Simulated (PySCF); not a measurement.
Geometry:
```json
{"atom": "Cu1", "x (Å)": "0.020", "y (Å)": "0.003", "z (Å)": "-2.197"}
{"atom": "N2", "x (Å)": "-0.011", "y (Å)": "0.067", "z (Å)": "-0.372"}
{"atom": "C3", "x (Å)": "-0.027", "y (Å)": "0.099", "z (Å)": "0.784"}
{"atom": "C4", "x (Å)": "-0.051", "y (Å)": "0.134", "z (Å)": "2.230"}
{"atom": "H5", "x (Å)": "-0.611", "y (Å)": "1.016", "z (Å)": "2.575"}
{"atom": "H6", "x (Å)": "0.974", "y (Å)": "0.186", "z (Å)": "2.625"}
{"atom": "H7", "x (Å)": "-0.539", "y (Å)": "-0.771", "z (Å)": "2.621"}
{"atom": "O8", "x (Å)": "0.017", "y (Å)": "0.013", "z (Å)": "-3.972"}
{"atom": "H9", "x (Å)": "0.360", "y (Å)": "-0.816", "z (Å)": "-4.320"}
```

PySCF 2.14 calculation with geometry from PBE0-D3(BJ)/def2-SVP and GIAO B3LYP/pcSseg-1 (pcSseg-2 on Cu) shieldings; non-relativistic, one averaged value for each set of equivalent atoms, no solvent, one conformer.

Shifts are taken against calculated references (same method and geometry level): 13C (σref 179.24), 1H (σref 31.38) against TMS; 15N (σref 263.54) vs NH3; H2O for 17O (σref 334.04).

```csv
atoms,nucleus,count,δ (ppm)
H5/H6/H7,1H,3,2.17
N2,15N,1,236.1
H9,1H,1,?
O8,17O,1,-45.9
C4,13C,1,1.3
C3,13C,1,?
```

Complete the table.

Answers


- C3: 111.1 ppm, carbon bonded to C, N
- H9: -1.58 ppm, hydrogen on an oxygen bonded to Cu

OH/NH shifts are gas-phase values; hydrogen bonding in solution moves them, usually downfield. Shifts are as computed, not scaled to solution data. Of 1309 compounds with measured shifts, 239 miss one by over three times the rms of a fit or turn the order of signals round; such compounds aren't used in these exercises. Experimental scales use liquid or dissolved standards, which lie at an offset from isolated NH3 (liquid NH3: subtract about 20 ppm) and H2O (liquid H2O: subtract about 36 ppm). Unscaled 15N shifts of sp2 nitrogen come out 20 to 40 ppm too high even then.

Timing: the B3LYP/pcSseg-1 Cu:pcSseg-2 NMR shielding run behind this (9 atoms in its input) needed 14 s of wall time on one thread of Arm Neoverse V2, with a peak memory of 0.93 GiB. The host was shared, so the time is rough.
